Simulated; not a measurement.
Reactions of C2H9NOSi (`CC(O)N[SiH3]`).

Computed with an electronic-structure code on PBE0-D4/def2-TZVP structures; ΔE is electronic, products minus reactants. CCSD(T)/CBS is the MP2 limit (def2-TZVPP, def2-QZVPP) plus CCSD(T) − MP2 in def2-TZVPP, frozen cores. This one scheme is used for every species. Functionals use def2-TZVPP. For As, Ge outer-core shells are correlated without core-valence functions, which leaves a few kJ/mol of doubt a bond. Scalar relativity is left out up to krypton. One conformer a species, not always the lowest.

| reaction | ωB97M-V (eV) |
| --- | --- |
| `CC(O)N[SiH3]` + `C[AsH]C` → `C[As](C)[SiH3]` + `CC(N)O` | 0.20 |
| `CC(O)N[SiH3]` + `BN` → `BNC(C)O` + `N[SiH3]` | -0.05 |
| `CC(O)N[SiH3]` + H₂S → `CC(S)N[SiH3]` + H₂O | -0.07 |
| `CC(O)N[SiH3]` + H₂ → `CCN[SiH3]` + H₂O | -0.65 |
| `CC(O)N[SiH3]` + H₂ → `OCN[SiH3]` + CH₄ | -0.52 |
| `CC(O)N[SiH3]` + `CB(Cl)Cl` → `CCB(Cl)Cl` + `OCN[SiH3]` | 0.27 |
| `CC(O)N[SiH3]` + `[OH][GeH2][SH]` → `[SiH3][O][GeH2][SH]` + `CC(N)O` | -0.57 |
| `CC(O)N[SiH3]` + H₂O → `OC(O)N[SiH3]` + CH₄ | -0.02 |

(1) Give the CCSD(T)/CBS values in the same order. (An estimate is asked.)

Largest T1 diagnostic: 0.012, for `BN`.

Answers

(1) Computed: 0.17, -0.06, -0.16, -0.71, -0.51, 0.26, -0.59, 0.08 eV.

Wall-clock times of runs on species here (2 to 14 atoms): PBE0-D4/def2-TZVPP single point (19 runs), 0.05 to 10 s each; CCSD(T)/def2-TZVPP single point (19 runs), 0.1 s to 9 min each. They ran on 2 to 4 threads of various AMD EPYC and Arm Neoverse processors (where recorded). Some hosts were shared with other jobs. The program was a development build.
